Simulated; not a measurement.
PBE against PBE0 for OsS. Each level is taken at its own relaxed geometries (where no basis is named, def2-TZVP with def2 ECPs; DFT functionals carry a dispersion term only where D3 is named).

The structure compared is the lowest at PBE0 among those that both levels reach and that pass the checks made (modes over 15 cm⁻¹, clear bonding, no singlet with degenerate open orbitals and, where defined, T1 under 0.022 for singlets or 0.03 for open shells and <S²> within 0.1 of the pure value). Its geometry at PBE0:

```xyz
2

Os    -0.0118    -0.0191    -1.0366
S      0.0118     0.0191     1.0366
```
Charge 0, spin multiplicity 5.

| quantity | PBE | r2SCAN | r2SCANh | B3LYP (VWN5) | PBE0 | CAM-B3LYP | PBE − PBE0 |
|---|---|---|---|---|---|---|---|
| septet above quintet (kcal/mol) | 33.9 | 25.2 | 24.1 | 36.2 | 28.6 | 35.0 | +5.3 |
| mean S–Os bond of the quintet (Å) | 2.091 | 2.084 | 2.079 | 2.095 | 2.074 | 2.076 | +0.018 |
| highest mode of the quintet (cm⁻¹) | 524 | 536 | 542 | 526 | 550 | 552 | -26 |

Energy differences are electronic, without zero-point terms. Open shells are unrestricted. Multiplicity 1 is left out (<S²> = 1.519 at PBE0). Multiplicity 3 is left out (<S²> = 2.435 at PBE0). The multiplicity alone is fixed; the levels may sit in different spatial states. CCSD(T) was run as well and its T1 diagnostic is 0.046 or more at all its ends: a warning sign that the checks above can't see in DFT.

PBE0 is itself an approximate functional, so these are differences between two approximations. Differences are taken before rounding.
Like structures have the same bonds, angles within 12° and torsions within 30°; open shells and d-metal species must also agree within 0.045 Å and 12 % in the top mode, and such a diatomic may not be both longer by over 0.015 Å and stiffer by over 3 % at one level, to screen out the grossest mismatches of electronic state.
Spin–orbit coupling is left out, which matters for heavy atoms.
Bonds are judged by distance (1.2 times the sum of covalent radii, 1.32 for bridging hydrogen, 1.5 where pieces are held stiffly; atoms across a flat four-ring of two O, N, S or halogen bridges, and doubly bridged s-block atoms, are not joined).
